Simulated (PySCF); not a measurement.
Br$_{2}$Ge, charge -1, doublet, geometry from GFN2-xTB (a state made from the parent by changing its charge; the spin is typed, not shown lowest), atoms displaced at random by about 0.05 Å a coordinate.

Here is a job for PySCF.
```python
from pyscf import gto, scf
from pyscf.geomopt import geometric_solver

mol = gto.Mole()
mol.atom = '''
    Ge    0.002852   -0.015780    1.107299
    Br    1.062364   -1.719977   -0.489176
    Br   -1.178468    1.716482   -0.480550
'''
mol.basis = 'cc-pvdz'
mol.charge = -1
mol.spin = 1
mol.verbose = 3
mol.build()

def method(m):
    mf = scf.UHF(m)
    return mf

conv, mol_eq = geometric_solver.kernel(method(mol), maxsteps=100)
print('optimisation converged:', conv)
print(mol_eq.tostring(format='xyz'))
mf = method(mol_eq)
mf.kernel()
```

Predict the Mulliken (on the basis functions themselves) charges in atom order from HF/cc-pVDZ run with PySCF.

Ge1 0.18, Br2 -0.59, Br3 -0.59

Predict the number of basis functions from HF/cc-pVDZ.

81

What nuclear repulsion energy does HF/cc-pVDZ give?

629.1192 Eh

What <S^2> does HF/cc-pVDZ give?

0.766

Predict the HOMO energy from HF/cc-pVDZ.

-2.54 eV

Give the total energy at the end of the optimisation at the level HF/cc-pVDZ.

-7220.2486 Eh

These values belong to the state on which the SCF converged, which isn't shown to be the lowest.

Roughly what does it cost on one core?

around 110 core-seconds (rough).
